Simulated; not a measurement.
Reaction (redistribution): `C[B]([SiH3])[SnH3]` + `F[SiH3]` → `[SiH3][SnH3]` + `CB(F)[SiH3]`

Isolated molecules relaxed with PBE0-D4/def2-TZVP; ΔE leaves out vibrations. CBS: MP2 limit from def2 TZ/QZ plus the TZ coupled-cluster correction, frozen cores. This one scheme is used for every species. Functionals use def2-TZVPP. B3LYP here is the variant with VWN-RPA as its local correlation; programs differ in this. def2 core potentials past Kr. For Sn outer-core shells are correlated without core-valence functions, which leaves a few kJ/mol of doubt a bond.

```
             level  ΔE (kcal/mol)  difference from CCSD(T)/CBS
            PBE-D4          -14.6                         -4.9
          B3LYP-D4          -12.4                         -2.7
           ωB97X-V          -12.6                         -2.9
           ωB97M-V          -12.4                         -2.7
            B2PLYP          -12.0                         -2.3
              PBE0          -14.6                         -4.9
             B3LYP          -13.6                         -3.9
    MP2/def2-TZVPP           -9.2                          0.5
SCS-MP2/def2-TZVPP           -9.1                          0.6
   CCSD/def2-TZVPP          -10.7                         -1.0
CCSD(T)/def2-TZVPP          -10.7                         -1.0
     HF/def2-QZVPP          -11.0                         -1.3
    MP2/def2-QZVPP           -8.4                          1.3
      HF/CBS(def2)          -10.9                         -1.2
     MP2/CBS(def2)           -8.2                          1.5
    CCSD/CBS(def2)           -9.7                          0.0
       CCSD(T)/CBS           -9.7                            0
```

Largest T1 diagnostic among the species: 0.014.

In def2-TZVPP, CCSD(T) changes the Hartree–Fock value by +0.8 kcal/mol (the triples alone add −0.1 kcal/mol) and MP2 changes it by +2.4 kcal/mol. The D4 term adds +1.3 kcal/mol with B3LYP and +0.7 kcal/mol with PBE0; it sums over pairs of atoms, weighted by their polarisabilities, and B3LYP, whose exchange is more repulsive, gets the larger term. From PBE to PBE0 (25 % exact exchange), in def2-TZVPP and without D4, ΔE moves by +0.8 kcal/mol.

CCSD(T)/CBS has its own doubt, a few kJ/mol and more with outer-core shells, so smaller differences from it don't rank the levels.

Wall-clock times of runs on species here (5 to 13 atoms): PBE-D4/def2-TZVPP single point (4 runs), 0.65 to 3.6 s each on 2 to 4 threads; B3LYP-D4/def2-TZVPP single point (4 runs), 0.85 to 7 s each on 2 to 4 threads; B97M-V/def2-TZVPP single point (3 runs), 2.8 to 14 s each on 2 threads; wB97M-V/def2-TZVPP single point (4 runs), 2.7 to 18 s each on 2 to 4 threads; MP2/def2-QZVPP single point (3 runs), 20 to 56 s each on 2 to 4 threads; PBE0-D4/def2-TZVP vibrational analysis (3 runs), 7.5 s to 2.4 min each on 2 threads. The processor was Arm Neoverse V1 (where recorded). Some hosts were shared, and the program was a development build.
